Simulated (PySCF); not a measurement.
**How methods differ on the excitation energy of Rn²⁺**

Rn²⁺ [Xe] 4f14 5d10 6s2 6p4 (3P) → Rn²⁺ [Xe] 4f14 5d10 6s2 6p3 7s1 (5S), as a difference of total energies. Calculation: PySCF 2.14, in x2c-TZVPPall with one added diffuse shell each of s, p, d, f type (12s8p7d4f, 99 functions); the spin-free X2C one-electron Hamiltonian (Gaussian nucleus). Correlated levels: valence: [Xe] 4f14 5d10 frozen. The calculations carry no spin-orbit coupling.

| method | excitation energy (eV) |
| --- | --- |
| UHF | 12.250 |
| MP2 (valence) | 12.416 |
| SCS-MP2 (valence) | 12.650 |
| CCSD (valence) | 12.532 |
| CCSD(T) (valence) | 12.525 |

How much does correlation contribute at CCSD(T) (valence)?

12.525 − (12.250) = 0.275 eV, measured against UHF.

Spin-orbit coupling is strong in these open shells (close to jj coupling). The scalar numbers leave it out and a first-order estimate fails, so it can dominate the gap to the real levels.

The promoted electron is Rydberg-like, and one or two diffuse shells describe it only roughly, which tends to raise the upper state.
